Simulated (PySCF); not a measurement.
Ga(F)(OH)2(SH2) (FGaH₄O₂S), SMILES S.[F][Ga]([OH])[OH] (of its parts, which are bonded in the computed structure), neutral, multiplicity 1.

Geometry optimised at B3LYP-D3(BJ)/def2-SVP. The structure was generated by enumeration; whether it is a known compound was not checked. The values are those of a single conformer.

Computed with PySCF with TDA-M06-2X/def2-SVPD.

Vertical excitations. The molecule is in vacuum.

| state | energy (eV) | λ (nm) | f | main pairs |
|---|---|---|---|---|
| S1 | 6.79 | 183 | 0.000 | HOMO→LUMO+1 75 % |
| S2 | 7.09 | 175 | 0.021 | HOMO−1→LUMO 68 %, HOMO−1→LUMO+2 12 % |
| S3 | 7.14 | 174 | 0.179 | HOMO→LUMO 81 % |
| S4 | 7.67 | 162 | 0.019 | HOMO→LUMO+2 37 %, HOMO−2→LUMO 22 %, HOMO−3→LUMO 16 % |
| S5 | 7.99 | 155 | 0.112 | HOMO−2→LUMO 45 %, HOMO−3→LUMO 21 %, HOMO−2→LUMO+2 7 % |
| S6 | 8.27 | 150 | 0.041 | HOMO−4→LUMO 24 %, HOMO−3→LUMO 23 %, HOMO→LUMO+2 12 % |
| S7 | 8.49 | 146 | 0.045 | HOMO−1→LUMO+1 34 %, HOMO→LUMO+4 13 %, HOMO−4→LUMO 11 %, HOMO−1→LUMO+2 6 % |
| S8 | 8.63 | 144 | 0.144 | HOMO−1→LUMO+1 41 %, HOMO→LUMO+4 17 %, HOMO−4→LUMO 14 % |
| S9 | 8.78 | 141 | 0.001 | HOMO→LUMO+3 38 %, HOMO→LUMO+1 12 %, HOMO−3→LUMO+1 7 % |
| S10 | 8.81 | 141 | 0.054 | HOMO−1→LUMO+2 22 %, HOMO→LUMO+4 17 %, HOMO−1→LUMO+4 11 %, HOMO−1→LUMO+1 11 % |
| T1 | 6.46 | 192 | 0 | HOMO→LUMO+1 71 % |
| T2 | 6.69 | 185 | 0 | HOMO−1→LUMO 44 %, HOMO→LUMO 20 %, HOMO−1→LUMO+2 10 % |
| T3 | 6.75 | 184 | 0 | HOMO→LUMO 52 %, HOMO−1→LUMO 17 % |
| T4 | 7.07 | 175 | 0 | HOMO→LUMO+2 37 %, HOMO→LUMO+4 21 %, HOMO−2→LUMO 7 %, HOMO→LUMO+5 6 % |
Triplets are in the Tamm–Dancoff approximation.
